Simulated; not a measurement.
Geometry optimisation, RKS PBE0/def2-SVP.

Input file:

```yaml
crystal:
  periodic: [false, false, false]
  atoms:
    - { symbol: C, position_ang: [-0.61769, -0.11141, 1.27927] }
    - { symbol: Si, position_ang: [0.15255, 0.0162, -0.24879] }
    - { symbol: F, position_ang: [0.0998, 0.28594, -1.90836] }
    - { symbol: Cl, position_ang: [2.29451, -0.30545, -0.23867] }
    - { symbol: H, position_ang: [0.0922, -0.34647, 2.09695] }
total_charge: -1
basis:
  gaussian: { orbitals: def2-SVP }
hamiltonian:
  xc: pbe0
relax:
  f_tol: 0.015
  max_steps: 40
```

Command:

```bash
$ dft run input.yaml --threads 1 --pin off --max-ram 2048MiB --backend cpu --events-out ev --progress --plain --runs-dir out
```

Problem. Where does it end, and by what steps?

Solution. It converged. Limits of this set-up: an anion without diffuse functions, the dipole of an ion depends on the origin. After 8 steps the energy has fallen by 0.702 eV; Cl4 moved furthest, 0.38 Å.

| step | energy less start (eV) | largest force component (eV/Å) | accepted |
| --- | --- | --- | --- |
| 0 | 0.0000 | 1.493 | yes |
| 1 | -0.5282 | 1.068 | yes |
| 2 | -0.6655 | 0.492 | yes |
| 3 | -0.6853 | 0.378 | yes |
| 4 | -0.6954 | 0.332 | yes |
| 5 | -0.6999 | 0.229 | yes |
| 6 | -0.6935 | 0.239 | no |
| 7 | -0.7022 | 0.019 | yes |
| 8 | -0.7023 | 0.009 | yes |

```xyz
5
Properties=species:S:1:pos:R:3
C -0.693 -0.081 1.161
Si 0.413 -0.045 -0.112
F -0.031 0.268 -1.673
Cl 2.540 -0.296 -0.529
H -0.208 -0.307 2.134
```

Run time: 25 s on 1 thread of Arm Neoverse V2 (shared host), peak memory 0.15 GiB.
